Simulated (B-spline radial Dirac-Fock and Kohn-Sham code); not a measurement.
X-ray lines that fill the K vacancy in Mt⁷⁺

System: meitnerium as Mt⁷⁺ in the configuration [Rn] 5f14 6d2 (predicted ground configuration).

Model: a relativistic independent-particle model: LDA orbitals of the hole state, radiative multipoles to third order, Auger rates from the Coulomb interaction with a continuum orbital, Dirac-Fock energies. Program: a B-spline atomic structure program.

```tsv
line	multipole	energy (eV)	width (meV)	share (%)
K-L1	M1	141530.3	788	0.446
K-L2	E1	142596.9	55200	31.3
K-L3	E1	151771.5	79900	45.2
K-M1	M1	167716.2	255	0.144
K-M2	E1	168214.4	9240	5.23
K-M3	E1	170433.7	19300	10.9
K-M4	E2	171190.7	474	0.268
K-M5	E2	171579.7	478	0.270
K-N1	M1	174577.1	78.9	0.0446
K-N2	E1	174815.8	2390	1.35
K-N3	E1	175445.4	5450	3.08
K-N4	E2	175813.9	157	0.0888
K-N5	E2	175918.7	160	0.0906
K-O2	E1	176719.6	667	0.378
K-O3	E1	176892.7	1520	0.862
K-O4	E2	177047.8	41.0	0.0232
K-O5	E2	177073.1	41.4	0.0234
K-P2	E1	177232.9	145	0.0820
K-P3	E1	177270.5	313	0.177
```

The listed lines hold 100.0 % of the radiative rate. The radiative width is 177 eV in the length form and 181 eV in the velocity form; the two differ because the transition energies are not eigenvalue differences of the potential that gave the orbitals. Kα2/Kα1 is 0.691 and Kβ/Kα is 0.302.

Values without a named source are computed, but for edge energies of neutral atoms, which are taken from tables.
